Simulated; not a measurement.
Question: All-electron atom: Bh in [Rn] 5f14 6d5 7s1.5 7p0.5 (fractional occupations, a model configuration). All-electron calculation, Dirac Kohn-Sham, PBEsol, spin-unpolarised, spherical densities, finite nucleus; open shells are shared between the two j in proportion to 2j + 1; Fermi nuclear charge, rms radius 5.97 fm (estimated from 0.836 A^(1/3) + 0.57 fm). Program: a radial shooting solver on a logarithmic mesh with Libxc functionals. Some entries of the table are withheld. Estimate them.

orbital      occ.  eigenvalue (eV)  <r^2> (bohr^2)
1s1/2           2        -169196.3       0.0001653
2s1/2           2        -33624.21        0.002368
2p1/2           2        -32687.01        0.001555
2p3/2           4        -24300.93        0.002705
3s1/2           2        -8884.856         0.01552
3p1/2           2        -8433.684         0.01364
3p3/2           4        -6427.672         0.01962
3d3/2           4        -5719.002         0.01443
3d5/2           6        -5356.768         0.01597
4s1/2           2        -2464.481         0.07009
4p1/2           2        -2247.637             (1)
4p3/2           4        -1686.819             (2)
4d3/2           4        -1347.228             (3)
4d5/2           6        -1252.385             (4)
4f5/2           6        -805.3279         0.08409
4f7/2           8        -777.9851         0.08729
5s1/2           2        -604.4895          0.2768
5p1/2           2        -510.3984          0.2900
5p3/2           4        -355.9263          0.3936
5d3/2           4        -218.5738          0.4568
5d5/2           6        -196.2031          0.4963
6s1/2           2         -97.7582           1.244
6p1/2           2         -66.6840           1.476
6p3/2           4         -38.9902           2.216
5f5/2           6         -38.9020          0.7976
5f7/2           8         -34.8148          0.8432
7s1/2         1.5          -8.0693           9.195
6d3/2           2          -6.4290           5.064
6d5/2           3          -4.7418           6.132
7p1/2    0.166667          -2.9538           16.46
7p3/2    0.333333          -1.3166           32.03

Answer: 
(1) 4p1/2 <r^2> (bohr^2): 0.06838
(2) 4p3/2 <r^2> (bohr^2): 0.09300
(3) 4d3/2 <r^2> (bohr^2): 0.08909
(4) 4d5/2 <r^2> (bohr^2): 0.09628

Run time: the calculation behind this took 0.24 s (wall time) on one thread (processor not recorded).
